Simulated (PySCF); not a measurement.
Isomers of C5H7F3P2, one GFN2-xTB conformer each. Single-point energies are computed at PBE0/pcSseg-1 (PySCF, gas phase, no added dispersion term), electronic only.

**Question.** Rank them by PBE0/pcSseg-1 energy, lowest first (kJ/mol).
A. `[CH:1]#[C:2][P:3]([CH2:4][PH2:5])[CH2:6][C:7]([F:8])([F:9])[F:10]` with C2–P3–C4–P5 -75°, P3–C4–P5–H 48° and -44°, C2–P3–C6–C7 179°
B. `[CH3:1][C:2]#[C:3][P:4]([CH2:5][PH2:6])[C:7]([F:8])([F:9])[F:10]` with C3–P4–C5–P6 -80°, P4–C5–P6–H 46° and -46°

**Answer.** A (0.0), B (0.5).

Neighbours about 10 kJ/mol apart or less (C#CP(CP)CC(F)(F)F and CC#CP(CP)C(F)(F)F) can change places with a better method, another conformer or zero-point energy. GFN2-xTB itself gives, in the same order: 20.2, 0.0. GFN2-xTB puts CC#CP(CP)C(F)(F)F lowest instead.

**Question.** Which frontier levels, dipoles and rotational constants go with these structures?

**Answer.** 
```tsv
SMILES	HOMO (eV, PBE0/pcSseg-1)	LUMO (eV)	dipole (D)	A, B, C (MHz)
C#CP(CP)CC(F)(F)F	-7.38	-0.48	2.55	1502, 553.1, 452.5
CC#CP(CP)C(F)(F)F	-7.34	-0.60	2.72	944.6, 770.6, 483.5
```

**Question.** As an exercise, what shares would exp(−E/RT) give at 1000 K from these electronic energies alone (no entropy, no degeneracies)?

**Answer.** RT = 8.314 kJ/mol: C#CP(CP)CC(F)(F)F 51.5 %, CC#CP(CP)C(F)(F)F 48.5 %.

Of two timed runs behind this (PBE0/pcSseg-1 NMR shielding; inputs of 17 atoms), the shorter needed 35 s of wall time and the longer 42 s, on one thread of Arm Neoverse V1 or Arm Neoverse V2. The hosts were shared with other jobs, which can slow a run.
